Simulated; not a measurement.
Results of a calculation; reference values are marked as such.
Isoelectronic series with 68 electrons, all held in the configuration [Xe] 4f12 6s2, which need not be the ground one along the series. Level of theory: Dirac Kohn-Sham, LDA (Slater exchange, Perdew-Wang correlation), spin-unpolarised, spherical densities, finite nucleus; open shells fill j = l - 1/2 first; Fermi nuclear charge, rms radius of each element as measured or else 0.836 A^(1/3) + 0.57 fm (a radial shooting solver on a logarithmic mesh with Libxc functionals). Total energies (hartree) and orbital eigenvalues (hartree):

ion    E (hartree)      4f7/2      4f5/2      6s1/2      5p3/2
Er     -13090.1330   -0.10379   -0.14362   -0.14650   -0.91781
Os8+   -17246.8808   -7.46973   -7.58260   -3.55934   -6.45581
Po16+  -22126.5472  -19.79076  -20.03061   -9.43798  -15.21735
U24+   -27797.4521  -36.35339  -36.79548  -17.60244  -26.85071
Fm32+  -34361.6201  -56.95589  -57.69952  -28.12863  -41.30200
Hs40+  -41965.4905  -81.49298  -82.66434  -41.20045  -58.57725

Estimate the row of Lv48+.

Answer. E (hartree) -50830.4362; 4f7/2 -109.8869; 4f5/2 -111.6416; 6s1/2 -57.11149; 5p3/2 -78.70654.

Timing: 7 timed runs behind this took 0.17 to 5.3 s of wall time each (median 0.18 s), on one thread of Arm Neoverse N1. The hosts were shared with other jobs, which can slow a run.
